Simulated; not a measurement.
Harmonic frequencies (cm⁻¹) at PBE0-D4/def2-TZVP from the program: 133, 201, 256, 449, 504, 540, 692, 770, 972, 1098, 2193, 3468.

(1) Which molecule is it?
A. `NB(Cl)Cl`
B. `CB(F)I`
C. `SBCl`
D. `C#CB(Cl)Cl`

## Answers

(1) D.

Wall-clock times of runs on species here: PBE0-D4/def2-TZVP vibrational analysis (4 runs), 26 s to 2.4 min each. They ran on 2 to 4 threads of AMD EPYC 7R13 or Intel Xeon Platinum 8259CL (where recorded). Some shared hosts; development build.
